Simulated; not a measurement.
Minus the highest occupied eigenvalue as an estimate of the ionisation energy, Md80+ to Md99+. The LB94 potential has the -1/r tail that LDA and GGA lack but no energy functional. Method: scalar-relativistic Kohn-Sham, LB94 model potential, spin-polarised, spherical densities, finite nucleus; open shells are filled with parallel spins first (spin-orbit coupling, left out, can overturn this in heavy ions); Fermi nuclear charge, rms radius 5.89 fm (estimated from 0.836 A^(1/3) + 0.57 fm); computed with a radial shooting solver on a logarithmic mesh with Libxc functionals.

| species | configuration | HOMO | -e(HOMO) (eV) | <r> (bohr) | IE, NIST (eV) | kind |
|---|---|---|---|---|---|---|
| Md80+ | [Ar] 3d3 | 3d up | 10950.6 | 0.115 | 11130 | theory |
| Md81+ | [Ar] 3d2 | 3d up | 11153.1 | 0.114 | 11350 | theory |
| Md82+ | [Ar] 3d1 | 3d up | 11356.5 | 0.113 | 11560 | theory |
| Md83+ | [Ar] | 3p | 12546.9 | 0.126 | 12130 | theory |
| Md84+ | [Ne] 3s2 3p5 | 3p down | 12731.5 | 0.125 | 12310 | theory |
| Md85+ | [Ne] 3s2 3p4 | 3p down | 12916.6 | 0.125 | 12500 | theory |
| Md86+ | [Ne] 3s2 3p3 | 3p up | 13129.3 | 0.124 | 12680 | theory |
| Md87+ | [Ne] 3s2 3p2 | 3p up | 13316.9 | 0.124 | 14560 | theory |
| Md88+ | [Ne] 3s2 3p1 | 3p up | 13504.9 | 0.123 | 14800 | theory |
| Md89+ | [Ne] 3s2 | 3s | 15319.4 | 0.120 | 15200 | theory |
| Md90+ | [Ne] 3s1 | 3s up | 15523.5 | 0.119 | 15400 | theory |
| Md91+ | [Ne] | 2p | 32485 | 0.0467 | 31000 | theory |
| Md92+ | [He] 2s2 2p5 | 2p down | 32979 | 0.0465 | 31500 | theory |
| Md93+ | [He] 2s2 2p4 | 2p down | 33470 | 0.0463 | 32000 | theory |
| Md94+ | [He] 2s2 2p3 | 2p up | 34075 | 0.0460 | 32500 | theory |
| Md95+ | [He] 2s2 2p2 | 2p up | 34580 | 0.0458 | 39500 | theory |
| Md96+ | [He] 2s2 2p1 | 2p up | 35082 | 0.0456 | 40100 | theory |
| Md97+ | [He] 2s2 | 2s | 41151 | 0.0479 | 41000 | theory |
| Md98+ | [He] 2s1 | 2s up | 41671 | 0.0478 | 41548 | theory |
| Md99+ | [He] | 1s | 162685 | 0.0117 | 162066 | theory |

Reference values: NIST Atomic Spectra Database (exp. = measured, semi-emp. = semi-empirical, theory = theoretical value adopted there). Open shells are spherical and high-spin; term and fine-structure splittings are not resolved. Spin-orbit splitting is averaged out at the scalar-relativistic level.

Timing: 20 timed runs behind this needed 0.03 to 0.22 s of wall time each (median 0.11 s), on one thread (processor not recorded).
